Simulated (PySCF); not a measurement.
Isomers of C6H9NSi, mass 123.050 u with the commonest isotopes. Level of theory: CAM-B3LYP/def2-SVPD in PySCF (dipole) on a GFN2-xTB geometry, gas phase. One conformer each, none proved a minimum here; rigid rotors.

Problem. Order these by radius of gyration √(Σ m r²/M), smallest first.
A. `[H]/[N:4]=[C:3](\[CH:2]=[CH2:1])[CH2:5][C:6]#[C:7][SiH3:8]` with C1–C2–C3–N4 -19°, C2–C3–C5–C6 60°
B. `[NH2:1][SiH2:2][C:3]1=[CH:4][C@@H:5]2[CH:6]=[CH:7][C@H:8]12` with H–N1–Si2–C3 -45° and 178°, N1–Si2–C3–C4 -5°
C. `[CH2:1]=[CH:2][Si@H:3]1[CH2:4][C@@H:5]([C:6]#[N:7])[CH2:8]1` with C1–C2–Si3–C4 -43°
D. `[N:1]#[C:2][CH2:3][C@@H:4]1[CH:5]=[CH:6][CH2:7][SiH2:8]1` with C2–C3–C4–C5 -64°
E. `[CH2:1]=[C:2]([C:3]#[N:4])[C@@H:5]1[SiH2:6][C@@H:7]1[CH3:8]` with C1–C2–C5–Si6 -147°

Solution. E (2.007 Å), C (2.043 Å), B (2.137 Å), D (2.194 Å), A (2.627 Å).

Problem. Order these by rotational constant C, smallest first.
A. `[NH2:1][SiH2:2][C:3]1=[CH:4][C@@H:5]2[CH:6]=[CH:7][C@H:8]12` with H–N1–Si2–C3 -45° and 178°, N1–Si2–C3–C4 -5°
B. `[CH2:1]=[C:2]([C:3]#[N:4])[C@@H:5]1[SiH2:6][C@@H:7]1[CH3:8]` with C1–C2–C5–Si6 -147°
C. `[SiH3:1][NH:2][c:3]1[cH:4][cH:5][cH:6][cH:7][cH:8]1` with Si1–N2–C3–C4 180°
D. `[H]/[N:4]=[C:3](\[CH:2]=[CH2:1])[CH2:5][C:6]#[C:7][SiH3:8]` with C1–C2–C3–N4 -19°, C2–C3–C5–C6 60°
E. `[N:1]#[C:2][CH2:3][C@@H:4]1[CH:5]=[CH:6][CH2:7][SiH2:8]1` with C2–C3–C4–C5 -64°
F. `[CH2:1]=[CH:2][Si@H:3]1[CH2:4][C@@H:5]([C:6]#[N:7])[CH2:8]1` with C1–C2–Si3–C4 -43°

Solution. D (617.4 MHz), C (844.1 MHz), E (878.7 MHz), A (949.7 MHz), F (1084 MHz), B (1268 MHz).

Problem. Order these by dipole moment, smallest first.
A. `[N:1]#[C:2][CH2:3][C@@H:4]1[CH:5]=[CH:6][CH2:7][SiH2:8]1` with C2–C3–C4–C5 -64°
B. `[CH2:1]=[CH:2][Si@H:3]1[CH2:4][C@@H:5]([C:6]#[N:7])[CH2:8]1` with C1–C2–Si3–C4 -43°
C. `[NH2:1][SiH2:2][C:3]1=[CH:4][C@@H:5]2[CH:6]=[CH:7][C@H:8]12` with H–N1–Si2–C3 -45° and 178°, N1–Si2–C3–C4 -5°
D. `[CH2:1]=[C:2]([C:3]#[N:4])[C@@H:5]1[SiH2:6][C@@H:7]1[CH3:8]` with C1–C2–C5–Si6 -147°
E. `[H]/[N:4]=[C:3](\[CH:2]=[CH2:1])[CH2:5][C:6]#[C:7][SiH3:8]` with C1–C2–C3–N4 -19°, C2–C3–C5–C6 60°

Solution. C (0.93 D), E (2.21 D), D (3.74 D), B (3.88 D), A (4.38 D).

| SMILES | point group | Ia (u·Å²) | Ib (u·Å²) | Ic (u·Å²) | κ | μa (D) | μb (D) | μc (D) |
| --- | --- | --- | --- | --- | --- | --- | --- | --- |
| N[SiH2]C1=C[C@@H]2C=C[C@H]12 | C1 | 112.28 | 479.77 | 532.13 | -0.94 | 0.43 | 0.69 | 0.45 |
| C=C(C#N)[C@@H]1[SiH2][C@@H]1C | C1 | 225.19 | 367.86 | 398.50 | -0.78 | 1.91 | 3.03 | 1.07 |
| [H]/N=C(\C=C)CC#C[SiH3] | C1 | 151.92 | 728.03 | 818.60 | -0.94 | 0.57 | 1.90 | 0.97 |
| C=C[Si@H]1C[C@@H](C#N)C1 | Cs | 208.73 | 352.15 | 466.02 | -0.48 | 2.70 | 2.79 | 0.00 |
| N#CC[C@@H]1C=CC[SiH2]1 | C1 | 134.82 | 474.54 | 575.15 | -0.87 | 4.11 | 1.33 | 0.74 |
| [SiH3]Nc1ccccc1 | Cs | 105.01 | 499.50 | 598.71 | -0.92 | 0.74 | 0.74 | 0.01 |

Cost: 6 timed runs behind this (TDDFT CAM-B3LYP/def2-SVPD; inputs of 17 atoms) needed 66 s to 2.2 min of wall time each (median 1.8 min), on one thread of Arm Neoverse N1 or Arm Neoverse V1 (where recorded). Some hosts were shared, so the times are rough.
